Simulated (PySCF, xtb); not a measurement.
C6H5O, SMILES Oc1cc[c]cc1, multiplicity 2. The values are those of a single conformer.

Harmonic wavenumbers (cm⁻¹) from GFN2-xTB run with xtb 6.7.1 at its own minimum, in rising order: 233, 336, 380, 416, 454, 501, 566, 626, 768, 790, 824, 877, 894, 972, 1078, 1104, 1144, 1159, 1241, 1257, 1282, 1419, 1433, 1544, 1604, 3042, 3081, 3082, 3096, 3521.

Problem. What does PBE-D3(BJ)/def2-SVP in PySCF give at its own minimum? (Estimate from the structure and the level; the computed values follow.)

Solution. 237, 384, 395, 397, 471, 522, 590, 656, 754, 785, 795, 886, 918, 957, 1022, 1060, 1117, 1156, 1249, 1277, 1361, 1413, 1447, 1582, 1613, 3083, 3110, 3114, 3131, 3706. Paired by order, the mean absolute difference is 30 cm⁻¹ and the zero-point energies are 55.4 and 56.0 kcal/mol.
